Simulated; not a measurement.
An input meant for C₆H₅CuO⁺, that is CuCp(CO) with one electron fewer (charge 1, doublet).

```yaml
crystal:
  periodic: [false, false, false]
  atoms:
    - {symbol: Cu, position_ang: [0.004834, 0.003975, -1.052545]}
    - {symbol: C, position_ang: [0.998267, 0.692273, 0.787315]}
    - {symbol: C, position_ang: [0.968461, -0.742042, 0.780688]}
    - {symbol: C, position_ang: [-0.404864, -1.156883, 0.772714]}
    - {symbol: C, position_ang: [-1.223803, 0.021020, 0.774388]}
    - {symbol: C, position_ang: [-0.356637, 1.163858, 0.783410]}
    - {symbol: H, position_ang: [1.898860, 1.318390, 0.803831]}
    - {symbol: H, position_ang: [1.842239, -1.405194, 0.791304]}
    - {symbol: H, position_ang: [-0.765445, -2.192906, 0.776109]}
    - {symbol: H, position_ang: [-2.320538, 0.043795, 0.779218]}
    - {symbol: H, position_ang: [-0.673916, 2.213873, 0.796361]}
    - {symbol: C, position_ang: [0.013178, 0.015047, -2.818146]}
    - {symbol: O, position_ang: [0.019353, 0.024764, -3.974637]}
basis:
  gaussian: {orbitals: 6-31G, final_grid: {core_spheres: 5, valence_spheres: 4, degree: 11}}
total_charge: 1
magnetization: {spin_polarized: true, initial_magnetization: 1}
hamiltonian: {xc: {name: HF}}
correlation: {method: mp2, frozen_orbitals: {Cu: 9}}
accuracy: high
scf: {omitted_lower_state_checks: [starts]}
output: {forces: true}
```

```sh
$ dft run in.yaml --threads 4 --pin off --events-out ev --progress --plain --max-ram 4787MiB
```

Output, abridged:

```
Functional definition: HF
Error: "frozen_orbitals" has no count for C
```

What is wrong with this run?

Frozen orbitals are typed for one element alone, and the program wants a count for each (the count typed has to fit that element's core, too). The input was rejected before any iteration.

Run time: the run behind this (13 atoms in its input) lasted 0.15 s of wall time on 4 threads of Intel Xeon at 2.5 GHz. The host was shared with other jobs. The program was a development build.
